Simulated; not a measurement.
Compare A (`FC1[SiH2]C[SiH2]1`) with its isomer B (`C[C@H]1[SiH2][Si@@H]1F`).

Program: an electronic-structure code. Geometries: PBE0-D4/def2-TZVP. ΔE: electronic, gas phase. CBS: MP2 limit from def2 TZ/QZ plus the TZ coupled-cluster correction, frozen cores. DFT in def2-TZVPP. B3LYP here is the variant with VWN-RPA as its local correlation; programs differ in this.

(1) Which is lower in electronic energy at CCSD(T)/CBS, and by how much? (Estimate.)

(2) Give E(B) − E(A) in kcal/mol with CCSD(T)/def2-TZVPP, B3LYP, PBE-D4, r2SCAN-D4, PBE0-D4, HF/def2-TZVPP, B2PLYP. (Best estimate.)

Largest T1 diagnostic: 0.012.

Results:

(1) The calculation gave: B, by 25.5 kcal/mol.

(2) The calculation gave: CCSD(T)/def2-TZVPP -25.2, B3LYP -25.3, PBE-D4 -24.7, r2SCAN-D4 -25.5, PBE0-D4 -24.3, HF/def2-TZVPP -23.8, B2PLYP -25.6. None reverses the order clearly.

In def2-TZVPP, CCSD(T) changes the Hartree–Fock value by −1.4 kcal/mol (the triples alone add −0.1 kcal/mol) and MP2 changes it by −2.6 kcal/mol.

Wall times of runs on species here (12 atoms): PBE-D4/def2-TZVPP single point (2 runs), 1.6 to 3 s each; CCSD(T)/def2-TZVPP single point (2 runs), 48 s to 3.5 min each. They ran on 4 threads of Arm Neoverse V2 or Intel Xeon 6975P-C. The hosts were shared, and the program was a development build.
